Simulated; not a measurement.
Program: an electronic-structure code. Geometries: PBE0-D4/def2-TZVP. ΔE: electronic, gas phase. CCSD(T)/CBS adds triple-zeta CCSD(T) − MP2 to the extrapolated MP2 energy (def2 sets, frozen cores). This one scheme is used for every species. Scalar relativity is left out up to krypton. Each species was taken in one conformer, which may not be the lowest. Close contacts that the SMILES don't draw, and that count in the energies: Cl···B 2.30 Å in `CBC(C)Cl`.

`C[CH](Cl)[ZnH]` + `BC` → `CBC(C)Cl` + `[ZnH2]`  (formal exchange of groups at a C–Zn bond)

| species | CCSD(T)/CBS(def2) energy (Eh) |
| --- | --- |
| `C[CH](Cl)[ZnH]` | -2317.25098 |
| `BC` | -65.83255 |
| `CBC(C)Cl` | -603.55122 |
| `[ZnH2]` | -1779.54550 |

Q: Work out ΔE.

A: ΔE = (-603.55122) + (-1779.54550) − (-2317.25098) − (-65.83255) = -0.01319 Eh = -34.6 kJ/mol.

Largest T1 diagnostic among the species: 0.016.

In def2-TZVPP, CCSD(T) changes the Hartree–Fock value by −11.3 kJ/mol (the triples alone add −2.4 kJ/mol) and MP2 changes it by −9.8 kJ/mol. The D4 term adds −6.6 kJ/mol with B3LYP and −3.9 kJ/mol with PBE0; it sums over pairs of atoms, weighted by their polarisabilities, and B3LYP, whose exchange is more repulsive, gets the larger term.

B3LYP here is the variant with VWN-RPA as its local correlation; programs differ in this.

Wall times of runs on species here (3 to 13 atoms): PBE0-D4/def2-TZVPP single point (4 runs), 0.75 to 5.5 s each; CCSD(T)/def2-TZVPP single point (2 runs), 7 s to 5.8 min each. They ran on 2 to 4 threads of Arm Neoverse N1 or Arm Neoverse V1 (where recorded). Some hosts were shared, and the program was a development build.
